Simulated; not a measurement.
Ideal-gas functions of `[Cl][SnH]([Cl])[Cl]` at 500 K and 1 bar, from a frequency run at PBE0-D4/def2-TZVP.

Molar mass 226.08 g/mol, point group C3v (symmetry number 3), electronic degeneracy 1, moments of inertia 287.758, 287.764, 487.333 u Å². Harmonic wavenumbers (cm⁻¹, unscaled): 109, 109, 131, 380, 393, 393, 555, 555, 1999.

Use S(trans) = R[1.5 ln M + 2.5 ln T − 1.1517]; rotational temperatures θ = 24.2544 K / I; S(rot) = R[ln(√π/σ · √(T³/θAθBθC)) + 1.5]; for each mode x = 1.438777 ν̃/T, S = R[x/(eˣ − 1) − ln(1 − e⁻ˣ)] and H = RT x/(eˣ − 1); 1 cm⁻¹ = 0.0119627 kJ/mol; R = 8.31446 J/(mol·K).

Q: By hand: the entropy, in J/(mol·K).

A: Translation 187.2. Rotation: θ = 0.0843, 0.0843, 0.0498 K, giving 118.6. Vibration, mode by mode: 17.99, 17.99, 16.48, 7.97, 7.72, 7.72, 5.25, 5.25, 0.18, in all 86.6. Electronic 0.0. Sum 392.4 J/(mol·K).

Q: By hand: H − E and G − E in kJ/mol, counted from the electronic energy.

A: Zero-point energy ½ × 4624 × 0.0119627 = 27.7; thermal vibration 20.7; translation, rotation and pV give 4 RT = 16.6. H − E = 65.0 kJ/mol, and G − E = 65.0 − 500 × 392.4/1000 = -131.2 kJ/mol.

Vibration gives 22 % of the entropy, 52.5 J/(mol·K) of it from the modes under 150 cm⁻¹: soft modes count most, and the harmonic formula is weakest for them.

Wall times of runs on this molecule (5 atoms): PBE0-D4/def2-TZVP relaxation, 12 s; PBE0-D4/def2-TZVP vibrational analysis, 54 s. They ran on 4 threads of Arm Neoverse V2. The hosts were shared, so the times are rough. The program was a development build.
